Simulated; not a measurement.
K IV, configuration [Ne] 3s1 3p4 4p1 (not the ground configuration).

Method: non-relativistic Kohn-Sham, LDA (Slater exchange, Perdew-Zunger correlation), spin-polarised, spherical densities, point nucleus; open shells are filled with parallel spins first; computed with a radial shooting solver on a logarithmic mesh with Libxc functionals.

Energy parts (eV):
part                      energy
total                 -16142.351
kinetic                16118.187
electron-nucleus      -37582.787
Hartree                 6142.439
exchange-correlation    -820.190

Orbitals (lengths in bohr, moments of r in powers of bohr):
orbital  occ.  eigenvalue (eV)      <r>     <r^2>      <r^4>   <1/r>
1s up       1        -3550.838  0.08174  0.008972  0.0002065   18.50
1s down     1        -3549.679  0.08173  0.008970  0.0002064   18.50
2s up       1        -403.5974   0.3907    0.1809    0.05817   3.761
2s down     1        -402.3772   0.3901    0.1802    0.05753   3.763
2p up       3        -334.4164   0.3510    0.1527    0.04876   3.694
2p down     3        -333.0287   0.3505    0.1520    0.04811   3.696
3s up       1         -81.7341    1.175     1.581      3.890   1.192
3s down     0         -76.8913    1.188     1.618      4.110   1.180
3p up       3         -64.2543    1.243     1.795      5.259   1.098
3p down     1         -59.6292    1.264     1.859      5.705   1.082
3d up       0         -38.2030    1.400     2.349      10.43  0.8832
3d down     0         -34.1362    1.450     2.538      12.42  0.8613
4s up       0         -27.0345    2.820     8.925      113.5  0.4814
4s down     0         -24.9545    2.884     9.361      126.2  0.4724
4p up       1         -22.3021    3.107     10.87      169.5  0.4356
4p down     0         -20.3684    3.211     11.65      197.4  0.4238
4f up       0         -11.4252    4.028     18.28      512.4  0.2849
5p up       0         -10.6856    5.787     37.65       1953  0.2406
4f down     0         -10.1739    4.425     22.10      752.4  0.2600
5p down     0         -10.0894    6.072     41.42       2358  0.2293

The highest occupied level is 4p up at -22.302 eV. The configuration is held as typed, so some empty levels lie below it. Virial ratio -V/T = 2.00150. The spin density at the nucleus is 24.22 e/bohr^3 (1s -0.22, 2s -0.11, 3s 24.55), a Fermi contact field of 1.27e+03 T. The electron density at the nucleus is 4501 e/bohr^3. Summed over all electrons, <r^2> = 20.99 bohr^2, which gives a Langevin (diamagnetic) susceptibility term of -16.6 x 10^-6 cm^3/mol. The density falls to 0.001 e/bohr^3 at r = 4.11 bohr. Spin moment in Bohr magnetons: 4.

Time and hardware: the calculation behind this took 0.17 s of wall time on one thread (processor not recorded).
